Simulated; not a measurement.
`[OH][Mg-]1[O]C=CC=[O+]1` + `[CH3][Al]([NH2])[OH]` → `[NH2][Mg][OH]` + `[CH3][Al-]1([OH])[O]C=CC=[O+]1`  (redistribution)

Gas-phase electronic energies from the program, PBE0-D4/def2-TZVP geometries. CCSD(T)/CBS is the MP2 limit (def2-TZVPP, def2-QZVPP) plus CCSD(T) − MP2 in def2-TZVPP, frozen cores. Functionals use def2-TZVPP. B3LYP here is the variant with VWN-RPA as its local correlation; programs differ in this. HSE06 is defined as in plane-wave codes. For Mg outer-core shells are correlated without core-valence functions, which leaves a few kJ/mol of doubt a bond. One conformer a species, not always the lowest.

| level | ΔE (kJ/mol) | difference from CCSD(T)/CBS |
| --- | --- | --- |
| LDA (SPW92) | 35.5 | -9.6 |
| PBE-D4 | 42.1 | -3.0 |
| revPBE-D4 | 41.4 | -3.7 |
| BLYP-D4 | 42.2 | -2.9 |
| r2SCAN-D4 | 39.8 | -5.3 |
| B97M-V | 41.0 | -4.1 |
| PBE0-D4 | 40.6 | -4.5 |
| B3LYP-D4 | 41.2 | -3.9 |
| r2SCANh-D4 | 39.5 | -5.6 |
| r2SCAN0-D4 | 39.1 | -6.0 |
| HSE06-D4 | 40.9 | -4.2 |
| BHLYP-D4 | 39.6 | -5.5 |
| CAM-B3LYP-D4 | 39.6 | -5.5 |
| ωB97X-V | 39.4 | -5.7 |
| B2PLYP | 43.5 | -1.6 |
| PBE-QIDH | 40.1 | -5.0 |
| PBE | 46.0 | 0.9 |
| revPBE | 49.5 | 4.4 |
| BLYP | 49.5 | 4.4 |
| PBE0 | 44.1 | -1.0 |
| B3LYP | 47.1 | 2.0 |
| r2SCAN0 | 40.6 | -4.5 |
| HSE06 | 44.3 | -0.8 |
| BHLYP | 44.6 | -0.5 |
| CAM-B3LYP | 43.3 | -1.8 |
| LC-ωPBE | 41.3 | -3.8 |
| RPA@PBE/def2-TZVPP | 41.6 | -3.5 |
| HF/def2-SVP | 50.1 | 5.0 |
| CCSD/def2-SVP | 46.4 | 1.3 |
| CCSD(T)/def2-SVP | 45.3 | 0.2 |
| HF/def2-TZVPP | 46.5 | 1.4 |
| MP2/def2-TZVPP | 38.6 | -6.5 |
| CCSD/def2-TZVPP | 40.0 | -5.1 |
| CCSD(T)/def2-TZVPP | 38.7 | -6.4 |
| HF/def2-QZVPP | 48.6 | 3.5 |
| MP2/def2-QZVPP | 43.0 | -2.1 |
| SCS-MP2/def2-QZVPP | 44.8 | -0.3 |
| HF/CBS(def2) | 48.9 | 3.8 |
| MP2/CBS(def2) | 45.0 | -0.1 |
| CCSD/CBS(def2) | 46.4 | 1.3 |
| CCSD(T)/CBS | 45.1 | 0 |

Largest T1 diagnostic among the species: 0.017.

In def2-TZVPP, CCSD(T) changes the Hartree–Fock value by −7.9 kJ/mol (the triples alone add −1.3 kJ/mol) and MP2 changes it by −8.0 kJ/mol. From BLYP to BHLYP (50 % exact exchange), in def2-TZVPP and without D4, ΔE moves by −4.9 kJ/mol.

CCSD(T)/CBS has its own doubt, a few kJ/mol and more with outer-core shells, so smaller differences from it don't rank the levels.

Wall times of runs on species here (6 to 15 atoms): HSE06-D4/def2-TZVPP single point, 0.7 s on 2 threads; CAM-B3LYP-D4/def2-TZVPP single point (4 runs), 0.7 to 17 s each on 2 to 4 threads, plus one NVIDIA H100 GPU for one of the runs; LC-wPBE/def2-TZVPP single point (2 runs), 3.4 to 11 s each on 2 to 4 threads, plus one NVIDIA H100 GPU for one of the runs; PBE0-D4/def2-TZVP vibrational analysis (4 runs), 16 s to 3.9 min each on 2 to 4 threads, plus one NVIDIA H100 GPU for one of the runs. They ran on AMD EPYC 7R13 or Arm Neoverse V1 (where recorded). Some hosts and some GPUs were shared, and the program was a development build.
